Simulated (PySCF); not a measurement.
**Which determinant of AtCl lies lowest?**

Unrestricted PBE0; At cc-pVTZ-PP with ECP60, Cl cc-pV(T+d)Z; scalar-relativistic core potentials (PySCF 2.14). Outer shells of the fragments: At 5d10 6s2 6p5; Cl 3s2 3p5.

Followed along the bond (rough minima from three points):

```json
{"2Ms+1": "1", "unpaired": "none", "⟨S²⟩ at the start": "0.00", "R at minimum (Å)": "2.42", "Te (eV)": "0.00"}
{"2Ms+1": "3", "unpaired": "σ ↑, π ↑", "⟨S²⟩ at the start": "2.01", "R at minimum (Å)": "none in the scan", "Te (eV)": "≤ 1.45"}
```

Solutions found at the starting distance of 2.395 Å, counted from the lowest of them; the search is not exhaustive and high or unbound solutions are not listed, so other states can lie among these:

```csv
2Ms+1,unpaired,term,E (eV),⟨S²⟩,⟨Lz²⟩,μ (D)
1,none,¹Σ⁺,0.00,0.00,0.00,-1.76
3,"σ ↑, π ↑",³Π,1.89,2.01,1.01,-1.87
1,"σ ↑, π ↓",mixed,2.13,1.01,1.01,-1.76
3,π ↑↑,³Σ⁻,4.69,2.01,0.00,-1.58
1,π ↑↓,mixed,4.93,1.01,2.02,-1.44
3,σ ↑↑,³Σ⁺,5.28,2.01,0.00,1.00
```

A term symbol is given only where ⟨S²⟩ and ⟨Lz²⟩ are close to those of a pure state; real π, δ and φ orbitals otherwise mix terms. A positive dipole means At(−)Cl(+).

These are scalar-relativistic numbers at best; spin–orbit coupling would shift them, the dissociation energy most. Counting both spins, an empty level lies below a filled one in some of these solutions, because spin and occupation are held.

Run time: the PySCF run behind this (2 atoms in its input) needed 8.4 s on 4 threads of Arm Neoverse V1. The host was shared with other jobs, which can slow a run.
